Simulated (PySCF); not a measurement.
A PySCF script (with the pyscf-properties extension) for the NMR shieldings of SMILES CN([C@H]1[C@H](C#CC)C1)BN, C7H13BN2, on a GFN2-xTB geometry:

```python
import basis_set_exchange as bse
import numpy as np
from pyscf import gto, dft
from pyscf.prop import nmr

atoms = """
C    -3.263411    1.922950    2.278220
C    -2.117551    1.573316    1.466125
C    -1.160374    1.296069    0.797039
C    -0.034407    0.938556   -0.007042
C    -0.198954    0.732987   -1.490177
C     0.048278   -0.450796   -0.597649
N     1.300405   -1.132993   -0.630457
C     1.585105   -1.736896   -1.913048
B     2.098925   -1.350199    0.512922
N     1.707909   -0.907170    1.782410
H    -3.878635    2.660278    1.762083
H    -3.866608    1.036530    2.475250
H    -2.934018    2.342217    3.228962
H     0.903564    1.377710    0.312746
H    -1.183894    0.852304   -1.916251
H     0.603463    1.076053   -2.124894
H    -0.817124   -1.093652   -0.422867
H     1.651152   -0.981289   -2.702432
H     2.530963   -2.268666   -1.859927
H     0.798372   -2.448107   -2.191677
H     3.119777   -1.917230    0.395780
H     2.267747   -1.046362    2.602892
H     0.834563   -0.448623    1.972421
"""
names = dict.fromkeys(["C", "N", "B", "H"], "pcSseg-1")
basis = {el: gto.basis.parse(bse.get_basis(n, elements=[el], fmt="nwchem")) for el, n in names.items()}
mol = gto.M(atom=atoms, basis=basis, charge=0, verbose=0)
mf = dft.RKS(mol, xc="PBE0")
mf.grids.level = 2
mf.grids.alignment = dft.numint.BLKSIZE   # the property module wants whole blocks of grid points
mf.conv_tol = 1e-9
mf.kernel()

calc = nmr.RKS(mf)   # GIAO
C = mf.mo_coeff
Co = C[:, mf.mo_occ > 0]
resp = mf.gen_response(singlet=True, hermi=2)
def vind(x):   # induced exchange potential for any number of trial vectors
    d = np.einsum("pi,xij,qj->xpq", C, 2 * x.reshape(-1, C.shape[1], Co.shape[1]), Co, optimize=True)
    return np.einsum("xpq,pi,qj->xij", resp(d - d.transpose(0, 2, 1)), C, Co, optimize=True).ravel()
mo1, _ = nmr.rhf.solve_mo1(calc, with_cphf=vind)
sigma = calc.kernel(mo1)
for i, s in enumerate(sigma):   # ppm
    w = np.linalg.eigvalsh((s + s.T) / 2)
    print("%2d %-2s iso %8.1f  s11 %8.1f  s22 %8.1f  s33 %8.1f" % (i, mol.atom_pure_symbol(i), w.mean(), *w))
```

Question: What are the results?

Answer: 
```
 0 C  iso    182.1  s11    174.3  s22    174.7  s33    197.3
 1 C  iso    108.2  s11     21.1  s22     28.5  s33    275.1
 2 C  iso     98.8  s11      6.2  s22     13.7  s33    276.4
 3 C  iso    173.2  s11    141.5  s22    165.0  s33    213.0
 4 C  iso    168.7  s11    141.5  s22    163.6  s33    201.0
 5 C  iso    144.3  s11    109.5  s22    125.7  s33    197.8
 6 N  iso    178.1  s11    103.3  s22    203.9  s33    226.9
 7 C  iso    144.9  s11    120.5  s22    129.0  s33    185.2
 8 B  iso     76.4  s11     47.5  s22     77.1  s33    104.6
 9 N  iso    192.3  s11    137.6  s22    218.6  s33    220.6
10 H  iso     29.7  s11     24.2  s22     28.0  s33     37.0
11 H  iso     29.8  s11     24.4  s22     28.3  s33     36.7
12 H  iso     29.7  s11     24.4  s22     28.0  s33     36.7
13 H  iso     30.1  s11     24.8  s22     28.4  s33     37.2
14 H  iso     31.1  s11     25.6  s22     28.0  s33     39.7
15 H  iso     30.9  s11     26.1  s22     27.5  s33     39.2
16 H  iso     29.2  s11     23.0  s22     28.5  s33     36.2
17 H  iso     29.0  s11     23.8  s22     28.1  s33     35.2
18 H  iso     28.8  s11     24.2  s22     27.1  s33     35.0
19 H  iso     29.0  s11     24.8  s22     26.2  s33     36.0
20 H  iso     27.7  s11     24.8  s22     28.5  s33     29.9
21 H  iso     29.0  s11     23.3  s22     25.4  s33     38.4
22 H  iso     28.9  s11     21.2  s22     29.1  s33     36.2
```

These numbers come from an equivalent density-fitted implementation of the same equations, which agrees with the script to about 0.01 ppm for H and up to a few tenths of a ppm for heavy atoms, so last digits may differ.

Size and cost of the density-fitted run: 235 basis functions, 99 s wall time on 1 thread of an Arm Neoverse N1, shared host; peak memory 1.1 GiB.
